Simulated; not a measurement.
AlH6N (SMILES N.[AlH3]) moved off its minimum; all values from the program, cores frozen in correlated methods.
(charge 0, multiplicity 1)
```xyz
8

Al    -0.6133    -0.2027     0.3646
H      0.0180    -0.9718     1.7284
H     -0.9194     1.6235     0.6290
H     -1.4483    -1.1078    -0.5277
N      1.1140     0.2121    -0.7816
H      0.7701     0.3664    -1.7267
H      1.3777    -0.7194    -0.9302
H      1.8321     0.5791    -0.1271
```

Question: Give the forces (eV/Å), the total energy and the dipole at CCSD(T)/cc-pV(T+d)Z.

Answer: 
```json
[
 {"atom": "Al1", "Fx": "0.835", "Fy": "2.498", "Fz": "1.906"},
 {"atom": "H2", "Fx": "-0.215", "Fy": "0.451", "Fz": "-0.829"},
 {"atom": "H3", "Fx": "0.048", "Fy": "-1.978", "Fz": "-0.289"},
 {"atom": "H4", "Fx": "-0.539", "Fy": "-0.430", "Fz": "-0.802"},
 {"atom": "N5", "Fx": "-1.294", "Fy": "-1.495", "Fz": "1.381"},
 {"atom": "H6", "Fx": "0.907", "Fy": "2.115", "Fz": "0.261"},
 {"atom": "H7", "Fx": "0.939", "Fy": "-2.088", "Fz": "0.209"},
 {"atom": "H8", "Fx": "-0.680", "Fy": "0.927", "Fz": "-1.836"}
]
```
Energy -300.2426 hartree, dipole 5.27 D.
